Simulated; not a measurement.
Reactions of C2H5BrSi, SMILES `CC[Si]Br`.

Gas-phase electronic energies from the program, PBE0-D4/def2-TZVP geometries. CBS: MP2 limit from def2 TZ/QZ plus the TZ coupled-cluster correction, frozen cores. This one scheme is used for every species, atoms too. For atomizations the MP2-based limit and the directly extrapolated one differ by several kJ/mol either way, and by 10 to 25 for some Ge, Se and Sn compounds, so smaller differences from it don't rank the levels. Functionals use def2-TZVPP. No spin–orbit coupling; open shells (•) take unrestricted orbitals. Spin–orbit coupling would lower the free atoms: a little for C, Si; clearly for Br. For Br outer-core shells are correlated without core-valence functions, so the limit isn't a true one: a few kJ/mol of doubt a bond, and 10 to 20 or more in all where bonds break to atoms. Scalar relativity is left out up to krypton. Each species was taken in one conformer, which may not be the lowest.

| reaction | MP2/CBS(def2) (eV) | PBE-D4 (eV) |
| --- | --- | --- |
| `CC[Si]Br` → `C=C([SiH3])Br` | 0.95 | 1.06 |
| `CC[Si]Br` → `C[Si]Br` + `[CH2]` (triplet) | 4.55 | 4.47 |
| `CC[Si]Br` + NH₃ → `N[Si]Br` + ethane | -1.34 | -1.30 |
| `CC[Si]Br` + HBr → `Br[Si]Br` + ethane | -1.51 | -1.52 |
| `CC[Si]Br` + H–F → `F[Si]Br` + ethane | -1.84 | -1.86 |
| `CC[Si]Br` + HCl → `CC[Si]Cl` + HBr | 0.05 | 0.02 |
| `CC[Si]Br` → Br• + 2 C• + 5 H• + Si• | 33.59 | 33.76 |
| `CC[Si]Br` + silanol → `CC[Si]O[SiH3]` + HBr | -0.01 | 0.03 |
| `CC[Si]Br` + `[SiH3]N[SiH3]` → `[SiH3]N([SiH3])[Si]Br` + ethane | -1.42 | -1.34 |
| `CC[Si]Br` + H₂ → `CC[SiH]` + HBr | 1.48 | 1.40 |

Q: Give the CCSD(T)/CBS values in the same order. (Estimate.)

A: Computed: 0.98, 4.40, -1.32, -1.46, -1.86, 0.03, 33.25, -0.06, -1.36, 1.34 eV.

Largest T1 diagnostic: 0.013, for `CC[Si]O[SiH3]`.

Wall-clock times of runs on species here (2 to 13 atoms): PBE-D4/def2-TZVPP single point (19 runs), 0.1 to 3.6 s each on 2 to 4 threads, plus one NVIDIA H100 GPU for one of the runs; PBE0-D4/def2-TZVP vibrational analysis (18 runs), 0.15 s to 2.8 min each on 2 to 4 threads, plus one NVIDIA H100 GPU for one of the runs. They ran on various AMD EPYC, Arm Neoverse and Intel Xeon processors (where recorded). Some hosts and some GPUs were shared with other jobs. The program was a development build.
